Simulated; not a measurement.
Species: Cf II. Configuration: [Rn] 5f10 7d1 (not the ground configuration). All-electron calculation, Dirac Kohn-Sham, BLYP, spin-unpolarised, spherical densities, point nucleus; open shells fill j = l - 1/2 first. Program: a radial shooting solver on a logarithmic mesh with Libxc functionals.

Unscreened Slater integrals over Kohn-Sham orbitals (cm^-1). Large and small components are both included. Empty in this configuration: 7d5/2.

| integral | value |
|---|---|
| F0(7d3/2,7d3/2) | 25474 |
| F2(7d3/2,7d3/2) | 14391 |
| F0(7d3/2,5f7/2) | 33764 |
| F2(7d3/2,5f7/2) | 3507.0 |
| G3(7d3/2,5f7/2) | 1164.6 |
| G5(7d3/2,5f7/2) | 895.66 |
| F0(7d3/2,5f5/2) | 33814 |
| F2(7d3/2,5f5/2) | 3378.3 |
| G1(7d3/2,5f5/2) | 1357.4 |
| G3(7d3/2,5f5/2) | 1100.5 |
| F0(7d3/2,6p3/2) | 33217 |
| F2(7d3/2,6p3/2) | 5065.6 |
| G1(7d3/2,6p3/2) | 3576.9 |
| G3(7d3/2,6p3/2) | 2359.8 |
| F0(7d3/2,7d5/2) | 25244 |
| F2(7d3/2,7d5/2) | 14191 |
| G2(7d3/2,7d5/2) | 14162 |
| G4(7d3/2,7d5/2) | 9834.7 |
| F0(5f7/2,5f7/2) | 165970 |
| F2(5f7/2,5f7/2) | 80546 |
| F4(5f7/2,5f7/2) | 52048 |
| F6(5f7/2,5f7/2) | 38031 |
| F0(5f7/2,5f5/2) | 168910 |
| F2(5f7/2,5f5/2) | 82142 |
| F4(5f7/2,5f5/2) | 53140 |
| G2(5f7/2,5f5/2) | 82014 |
| G4(5f7/2,5f5/2) | 53075 |
| G6(5f7/2,5f5/2) | 38809 |
| F0(5f7/2,6p3/2) | 129510 |
| F2(5f7/2,6p3/2) | 55650 |
| G2(5f7/2,6p3/2) | 36613 |
| G4(5f7/2,6p3/2) | 26740 |
| F0(5f7/2,7d5/2) | 33492 |
| F2(5f7/2,7d5/2) | 3544.3 |
| F4(5f7/2,7d5/2) | 1534.5 |
| G1(5f7/2,7d5/2) | 1452.0 |
| G3(5f7/2,7d5/2) | 1175.7 |
| G5(5f7/2,7d5/2) | 905.05 |
| F0(5f5/2,5f5/2) | 172000 |
| F2(5f5/2,5f5/2) | 83896 |
| F4(5f5/2,5f5/2) | 54359 |
| F0(5f5/2,6p3/2) | 130810 |
| F2(5f5/2,6p3/2) | 55185 |
| G2(5f5/2,6p3/2) | 34984 |
| G4(5f5/2,6p3/2) | 25756 |
| F0(5f5/2,7d5/2) | 33542 |
| F2(5f5/2,7d5/2) | 3413.4 |
| F4(5f5/2,7d5/2) | 1467.5 |
| G1(5f5/2,7d5/2) | 1352.6 |
| G3(5f5/2,7d5/2) | 1104.2 |
| G5(5f5/2,7d5/2) | 853.07 |
| F0(6p3/2,6p3/2) | 114250 |
| F2(6p3/2,6p3/2) | 62200 |
| F0(6p3/2,7d5/2) | 32952 |
| F2(6p3/2,7d5/2) | 5170.2 |
| G1(6p3/2,7d5/2) | 3823.9 |
| G3(6p3/2,7d5/2) | 2503.2 |
| F0(7d5/2,7d5/2) | 25026 |
| F2(7d5/2,7d5/2) | 14021 |
| F4(7d5/2,7d5/2) | 9732.4 |

Cost: the calculation behind this needed 0.24 s of wall time on one thread (processor not recorded).
